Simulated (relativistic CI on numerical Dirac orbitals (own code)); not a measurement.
One change at a time: Am XXXIX

Base calculation: Dirac-Coulomb-Breit CI, orbitals from a KLI potential per configuration, model QED, unscaled Slater integrals.

CI space (outside the closed core [Ar] 3d10): 4s2 4p6 4d10 4f11, 4s2 4p6 4d9 4f12, 4s2 4p6 4d10 4f10 5s, 4s2 4p6 4d8 4f13, 4s2 4p6 4d10 4f9 5s2, 4s2 4p6 4d10 4f10 5p, 4s2 4p5 4d10 4f12, 4s2 4p6 4d10 4f10 5d, 4s 4p6 4d10 4f12, 4s2 4p4 4d10 4f13, 4s2 4p5 4d9 4f13, 4p6 4d10 4f13, 4s 4p6 4d9 4f13, 4s 4p6 4d10 4f11 5s, 4s 4p5 4d10 4f13, 4p6 4d10 4f12 5s. Levels of other configurations are missing.

The lowest level and the first level of each name with at least 55 % of one term (blank where a level has no safe partner in the second run):

| Level | Base (cm⁻¹) | Shift (cm⁻¹) |
| --- | --- | --- |
| 4s2 4p6 4d10 4f11 4I°_15/2 | 0 | 0 |
| 4s2 4p6 4d10 4f11 2D°_5/2 | 101892 | +194 |
| 4s2 4p6 4d10 4f11 4I°_13/2 | 106820 | -280 |
| 4s2 4p6 4d10 4f11 4F°_7/2 | 154073 | -161 |
| 4s2 4p6 4d10 4f11 2K°_15/2 | 163520 | -146 |
| 4s2 4p6 4d10 4f11 4G°_9/2 | 175585 | -141 |
| 4s2 4p6 4d10 4f11 2P°_1/2 | 191891 | -88 |
| 4s2 4p6 4d10 4f11 2I°_13/2 | 199294 | -103 |
| 4s2 4p6 4d10 4f11 4D°_7/2 | 214150 | -75 |
| 4s2 4p6 4d10 4f11 2L°_17/2 | 215389 | -66 |
| 4s2 4p6 4d10 4f11 4I°_11/2 | 235342 | -483 |
| 4s2 4p6 4d10 4f11 2G°_7/2 | 275031 | -260 |
| 4s2 4p6 4d10 4f11 2K°_13/2 | 295135 | -380 |
| 4s2 4p6 4d10 4f11 2L°_15/2 | 321274 | -348 |
| 4s2 4p6 4d10 4f11 4D°_1/2 | 330180 | -323 |
| 4s2 4p6 4d10 4f11 2F°_5/2 | 364228 | +178 |
| 4s2 4p6 4d10 4f10 5s 6I_17/2 | 2010088 | +775 |
| 4s2 4p6 4d10 4f10 5s 6I_15/2 | 2120634 | +1515 |

At this charge energies of transitions that change n are usually good to better than 1 %, and those within a shell (Δn = 0) to a few per cent. Terms inside the open d or f shell come out too wide with unscaled integrals, by 10 to 20 % near the neutral atom and by less at high charge.

(1) One thing was changed in a second run, which moved the levels as shown. Which?
A. valence Slater integrals scaled by 0.9
B. configuration mixing switched off
C. only the first 3 configurations
D. one mean potential for all configurations
E. QED terms removed
F. Breit term removed

Results:

(1) D. One mean potential for all configurations. One potential for all configurations removes the relaxation of the orbitals, which moves whole configurations and changes the integrals a little.

LS names give the leading component of a level, which can be under half, so a name can repeat, a term be missing and a line seem to break the LS rules.

Cost: of two timed runs behind this, the shorter took 1.6 s of wall time and the longer 2.1 s, on one thread (processor not recorded).
